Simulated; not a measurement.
A set of 12 reactions (group exchange), with CCSD(T)/CBS values in kJ/mol:

```csv
reaction,ΔE
`O[SiH](F)[SiH2]Br` + `[SiH3]/C=C/I` → `O[SiH](F)[SiH2][SiH3]` + `Br/C=C/I`,146.3
`CC(=O)[SiH2]N` + `OB[CH2][AlH2]` → `N[SiH2]B[CH2][AlH2]` + `CC(=O)O`,73.7
`N[B]([SiH3])[GeH3]` + `BC` → `BCB(N)[SiH3]` + GeH₄,-12.2
`CCCOC(=O)OC` + `C#C` → `C#CCOC(=O)OC` + `CC`,2.7
`CCCC#CCCCC` + `CC(C)(C)C` → `CCCCC(C)(C)C` + `C#CCCCC`,23.1
`COB(Br)C(C)C` + `CCC(C)F` → `COB(F)Br` + `CCC(C)C(C)C`,-160.2
`[SiH3][Ge]([Cl])([Cl])[Cl]` + `OC(O)(O)I` → `[Cl][Ge]([Cl])([Cl])[I]` + `OC(O)(O)[SiH3]`,-55.8
`ClC[TeH]` + `[NH2][GeH3]` → `[NH2][GeH2][CH2]Cl` + H₂Te,-33.9
`CSB(N)F` + `CSS` → `CB(N)F` + `CSSS`,12.4
`FC(F)=CC(F)F` + `FCF` → `F/C(=C/C(F)F)C(F)F` + H–F,-31.1
`CN[SiH](O)O` + `CCCOC(=O)CCCl` → `CCCCOC(=O)CCCl` + `N[SiH](O)O`,-39.6
`[CH3][AlH][Se]C` + `[SiH3][SbH2]` → `[CH3][AlH][SiH2][SbH2]` + `C[SeH]`,95.7
```

Computed with an electronic-structure code on PBE0-D4/def2-TZVP structures; ΔE is electronic, products minus reactants. CCSD(T)/CBS is the MP2 limit (def2-TZVPP, def2-QZVPP) plus CCSD(T) − MP2 in def2-TZVPP, frozen cores. This one scheme is used for every species. Double bonds are as drawn, so ΔE can hold a change between cis and trans. Functionals use def2-TZVPP. B3LYP here is the variant with VWN-RPA as its local correlation; programs differ in this. Elements past krypton have def2 core potentials. For Br, Ge, I, Sb, Se, Te outer-core shells are correlated without core-valence functions, which leaves a few kJ/mol of doubt a bond. Scalar relativity is left out up to krypton. Each species was taken in one conformer, which may not be the lowest. Close contacts that the SMILES don't draw, and that count in the energies: H···Al 1.86 Å in `N[SiH2]B[CH2][AlH2]`.

Problem. Give the mean, mean absolute and largest difference (level minus CCSD(T)/CBS, kJ/mol) for: PBE0-D4, ωB97M-V, B2PLYP, PBE, PBE0, B3LYP, MP2/def2-TZVPP, SCS-MP2/def2-TZVPP, CCSD/def2-TZVPP, CCSD(T)/def2-TZVPP, SCS-MP2/def2-QZVPP, HF/CBS(def2), MP2/CBS(def2), CCSD/CBS(def2). (Estimate.)

Solution. The calculation gave: 
| level | mean | mean absolute | largest |
| --- | --- | --- | --- |
| PBE0-D4 | -1.6 | 9.5 | -24.8 |
| ωB97M-V | 0.6 | 3.6 | 13.0 |
| B2PLYP | 3.4 | 5.8 | 15.6 |
| PBE | -0.4 | 14.1 | 26.7 |
| PBE0 | 0.2 | 9.8 | -21.3 |
| B3LYP | 5.6 | 9.5 | 23.6 |
| MP2/def2-TZVPP | -0.6 | 3.9 | -9.6 |
| SCS-MP2/def2-TZVPP | 2.0 | 4.8 | 10.0 |
| CCSD/def2-TZVPP | 0.8 | 4.1 | 8.1 |
| CCSD(T)/def2-TZVPP | -0.8 | 2.8 | -7.7 |
| SCS-MP2/def2-QZVPP | 2.4 | 4.9 | 11.8 |
| HF/CBS(def2) | 11.9 | 15.0 | 39.4 |
| MP2/CBS(def2) | 0.2 | 4.0 | 9.2 |
| CCSD/CBS(def2) | 1.6 | 2.6 | 7.7 |

The largest T1 diagnostic in the set is 0.015, for `CC(=O)O` (customary mark 0.02).

CCSD(T)/CBS is a level of theory with its own doubt, and the functionals carry their triple-zeta basis error, so these figures describe this set and don't rank the functionals.

Wall-clock times of runs on species here (2 to 26 atoms): PBE0-D4/def2-TZVPP single point (48 runs), 0.15 to 15 s each on 2 to 6 threads, plus one NVIDIA H100 GPU for 11 of the runs; wB97M-V/def2-TZVPP single point (48 runs), 0.55 to 18 s each on 2 to 6 threads, plus one NVIDIA H100 GPU for 11 of the runs; PBE0-D4/def2-TZVP relaxation (48 runs), 0.76 s to 1.9 min each on 2 to 6 threads, plus one NVIDIA H100 GPU for 11 of the runs; PBE0-D4/def2-TZVP vibrational analysis (31 runs), 1.2 s to 3.7 min each on 2 to 4 threads, plus one NVIDIA H100 GPU for 2 of the runs. They ran on various AMD EPYC, Arm Neoverse and Intel Xeon processors (where recorded). Some hosts and some GPUs were shared with other jobs. The program was a development build.
